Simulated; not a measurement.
Values are calculated unless marked as measured or tabulated.
The bohrium ion Bh4+, 103 electrons, occupied as [Rn] 5f14 6d3. Level of theory: Dirac Kohn-Sham, LDA (Slater exchange, Perdew-Wang correlation), spin-unpolarised, spherical densities, point nucleus; open shells fill j = l - 1/2 first (a radial shooting solver on a logarithmic mesh with Libxc functionals).

Unscreened Slater integrals over Kohn-Sham orbitals (eV). Large and small components are both included. Empty in this configuration: 6d5/2.

\begin{tabular}{lr}
integral & value \\ \hline
F0(6d3/2,6d3/2) & 13.792 \\
F2(6d3/2,6d3/2) & 7.4731 \\
F0(6d3/2,5f7/2) & 16.940 \\
F2(6d3/2,5f7/2) & 5.4572 \\
G3(6d3/2,5f7/2) & 1.9655 \\
G5(6d3/2,5f7/2) & 1.5425 \\
F0(6d3/2,6p3/2) & 15.341 \\
F2(6d3/2,6p3/2) & 7.9229 \\
G1(6d3/2,6p3/2) & 9.4986 \\
G3(6d3/2,6p3/2) & 5.9757 \\
F0(6d3/2,5f5/2) & 16.999 \\
F2(6d3/2,5f5/2) & 5.3295 \\
G1(6d3/2,5f5/2) & 2.1610 \\
G3(6d3/2,5f5/2) & 1.8365 \\
F0(6d3/2,6d5/2) & 13.453 \\
F2(6d3/2,6d5/2) & 7.2799 \\
G2(6d3/2,6d5/2) & 7.2514 \\
G4(6d3/2,6d5/2) & 4.8967 \\
F0(5f7/2,5f7/2) & 29.290 \\
F2(5f7/2,5f7/2) & 14.780 \\
F4(5f7/2,5f7/2) & 9.7769 \\
F6(5f7/2,5f7/2) & 7.2327 \\
F0(5f7/2,6p3/2) & 20.842 \\
F2(5f7/2,6p3/2) & 8.3792 \\
G2(5f7/2,6p3/2) & 4.2645 \\
G4(5f7/2,6p3/2) & 3.3399 \\
F0(5f7/2,5f5/2) & 29.661 \\
F2(5f7/2,5f5/2) & 14.963 \\
F4(5f7/2,5f5/2) & 9.9011 \\
G2(5f7/2,5f5/2) & 14.926 \\
G4(5f7/2,5f5/2) & 9.8806 \\
G6(5f7/2,5f5/2) & 7.3119 \\
F0(5f7/2,6d5/2) & 16.230 \\
F2(5f7/2,6d5/2) & 4.9605 \\
F4(5f7/2,6d5/2) & 2.5063 \\
G1(5f7/2,6d5/2) & 1.9348 \\
G3(5f7/2,6d5/2) & 1.6642 \\
G5(5f7/2,6d5/2) & 1.3191 \\
F0(6p3/2,6p3/2) & 17.788 \\
F2(6p3/2,6p3/2) & 9.7785 \\
F0(6p3/2,5f5/2) & 20.954 \\
F2(6p3/2,5f5/2) & 8.2472 \\
G2(6p3/2,5f5/2) & 4.0052 \\
G4(6p3/2,5f5/2) & 3.1686 \\
F0(6p3/2,6d5/2) & 14.839 \\
F2(6p3/2,6d5/2) & 7.4745 \\
G1(6p3/2,6d5/2) & 8.5925 \\
G3(6p3/2,6d5/2) & 5.4209 \\
F0(5f5/2,5f5/2) & 30.048 \\
F2(5f5/2,5f5/2) & 15.168 \\
F4(5f5/2,5f5/2) & 10.044 \\
F0(5f5/2,6d5/2) & 16.282 \\
F2(5f5/2,6d5/2) & 4.8389 \\
F4(5f5/2,6d5/2) & 2.4105 \\
G1(5f5/2,6d5/2) & 1.7670 \\
G3(5f5/2,6d5/2) & 1.5527 \\
G5(5f5/2,6d5/2) & 1.2392 \\
F0(6d5/2,6d5/2) & 13.145 \\
F2(6d5/2,6d5/2) & 7.1382 \\
F4(6d5/2,6d5/2) & 4.8195 \\
\end{tabular}

Timing: the run behind this took 0.3 s (wall time) on one thread (processor not recorded).
